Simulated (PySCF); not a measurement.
CaF2, singlet, at a GFN2-xTB geometry (such geometries of metal compounds can be far from the true shape).

The PySCF input:
```python
from pyscf import gto, scf, dft

mol = gto.M(
    atom='''
Ca    0.48463727   -0.07969732   -0.18176975
F    -0.72534756    1.23563849   -0.79918929
F    -0.35162414   -1.05853334    1.20312207
''',
    basis='def2-svp',
    verbose=4,
)

mf = dft.RKS(mol)
mf.xc = 'wb97m_v'
mf.grids.atom_grid = (99, 590)
mf.grids.prune = None
mf.kernel()
```

Q: What does this run give for the HOMO energy, Mulliken (on the basis functions themselves) charges in atom order?

A: 
```
Quantity                                                                                  Result
------------------------------------------------------------------  ----------------------------
HOMO energy                                                                            -11.04 eV
Mulliken (on the basis functions themselves) charges in atom order  Ca1 1.01, F2 -0.51, F3 -0.51
```
